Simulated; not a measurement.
Cr I, 24 electrons, occupied as [Ne] 3s2 3p4 3d5 4s1 4f2 (not the ground configuration). All-electron calculation, scalar-relativistic Kohn-Sham, RPBE, spin-polarised, spherical densities, finite nucleus; open shells are filled with parallel spins first; Fermi nuclear charge, rms radius 3.6452 fm. Program: a radial shooting solver on a logarithmic mesh with Libxc functionals.

Radial electron density D(r) = 4 pi r^2 rho(r):

r (bohr)  D(r) (e/bohr)  spin D(r)
0.006105          3.489    0.00236
0.008274          5.721    0.00394
0.0113            9.146    0.00657
0.01532           13.73     0.0107
0.02076           19.28     0.0175
0.02836           24.88     0.0306
0.03844           28.34     0.0571
0.0521            28.06      0.115
0.07117           24.37      0.238
0.09646           21.61      0.444
0.1307            24.22      0.694
0.1786            30.14      0.846
0.242             29.70      0.852
0.328             20.02       1.30
0.4481            11.30       3.25
0.6073            11.43       6.09
0.8231            12.40       7.08
1.124             8.172       5.06
1.524             3.488       2.57
2.065             1.346       1.22
2.799            0.5470      0.540
3.824            0.1660      0.166
5.183           0.09652     0.0965
7.024            0.1841      0.184
9.596            0.2517      0.252
13               0.1307      0.131
17.63           0.02593     0.0259
24.08          0.002096    0.00210

D(r) has 4 maxima, at r = 0.0437, 0.206, 0.760, 9.44 bohr, and minima at 0.0988, 0.509, 4.86 bohr, inside which lie 2.13, 10.70, 22.06 electrons.

Timing: the run behind this needed 0.32 s of wall time on one thread (processor not recorded).
